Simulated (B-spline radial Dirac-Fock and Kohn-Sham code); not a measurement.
# X-ray form factors of polonium in several charge states

Model: configuration-average Dirac-Fock orbitals. Program: a radial B-spline solver.

Configurations: Po⁵⁸⁺ [Ar] 3d8; Po⁶⁰⁺ [Ar] 3d6; Po⁶¹⁺ [Ar] 3d5. The first column is f₀ of Po⁵⁸⁺, the others are differences from it.

| s (Å⁻¹) | Po⁵⁸⁺ | Δ Po⁶⁰⁺ | Δ Po⁶¹⁺ |
| --- | --- | --- | --- |
| 0 | 26.000 | -2.000 | -3.000 |
| 0.05 | 25.991 | -1.999 | -2.998 |
| 0.1 | 25.964 | -1.996 | -2.993 |
| 0.15 | 25.919 | -1.990 | -2.985 |
| 0.2 | 25.857 | -1.982 | -2.974 |
| 0.25 | 25.777 | -1.973 | -2.960 |
| 0.3 | 25.680 | -1.961 | -2.942 |
| 0.35 | 25.566 | -1.947 | -2.921 |
| 0.4 | 25.435 | -1.931 | -2.898 |
| 0.45 | 25.287 | -1.913 | -2.871 |
| 0.5 | 25.124 | -1.893 | -2.841 |
| 0.6 | 24.752 | -1.848 | -2.774 |
| 0.7 | 24.321 | -1.796 | -2.697 |
| 0.8 | 23.837 | -1.737 | -2.611 |
| 0.9 | 23.305 | -1.674 | -2.516 |
| 1 | 22.730 | -1.605 | -2.415 |
| 1.1 | 22.117 | -1.533 | -2.308 |
| 1.2 | 21.473 | -1.458 | -2.195 |
| 1.4 | 20.113 | -1.300 | -1.961 |
| 1.6 | 18.697 | -1.140 | -1.722 |

Values without a named source are computed, but for edge energies of neutral atoms, which are taken from tables.
